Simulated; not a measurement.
Stepwise reaction of `N#C[SiH2]C#N` with methanol, as a gas-phase model of exchange steps in deposition or etching. ΔE in kJ/mol; ΔG adds harmonic PBE0-D4 terms to CCSD(T)/CBS, at 1 bar.

Computed with an electronic-structure code on PBE0-D4/def2-TZVP structures; ΔE is electronic, products minus reactants. CCSD(T)/CBS is the MP2 limit (def2-TZVPP, def2-QZVPP) plus CCSD(T) − MP2 in def2-TZVPP, frozen cores. This one scheme is used for every species. Functionals use def2-TZVPP. B3LYP here is the variant with VWN-RPA as its local correlation; programs differ in this. Each species was taken in one conformer, which may not be the lowest.

```tsv
step	reaction	PBE-D4	B3LYP-D4	ωB97M-V	CCSD(T)/CBS	ΔG(500 K)
1	`N#C[SiH2]C#N` + CH₃OH → `CO[SiH2]C#N` + `C#N`	-62.5	-73.6	-74.0	-72.8	-70.3
```

(1) Give the row of step 2, `CO[SiH2]C#N` + CH₃OH → `CO[SiH2]OC` + `C#N`. (Estimate.)

(2) By hand: ΔE of the 2 steps together at CCSD(T)/CBS.

## Answers

(1) The program gave:
```json
{"step": "2", "reaction": "`CO[SiH2]C#N` + CH₃OH → `CO[SiH2]OC` + `C#N`", "PBE-D4": "-59.0", "B3LYP-D4": "-67.5", "ωB97M-V": "-67.3", "CCSD(T)/CBS": "-66.9", "ΔG(500 K)": "-59.3"}
```

(2) (-72.8) + (-66.9) = -139.7 kJ/mol, or -69.8 kJ/mol a step.

In ΔE each step is higher than the one before. All are downhill at CCSD(T)/CBS. ΔG lies between -70.3 and -59.3 kJ/mol a step. PBE-D4 differs from CCSD(T)/CBS by 7.9 to 10.3 kJ/mol a step. Isolated molecules leave out the surface, adducts and barriers. Largest T1 diagnostic: 0.014.

Wall times of runs on species here (3 to 13 atoms): PBE-D4/def2-TZVPP single point (5 runs), 0.35 to 3.5 s each; PBE0-D4/def2-TZVP vibrational analysis (5 runs), 3.6 s to 3.4 min each. They ran on 2 to 4 threads of various Arm Neoverse and Intel Xeon processors (where recorded). Some hosts were shared, and the program was a development build.
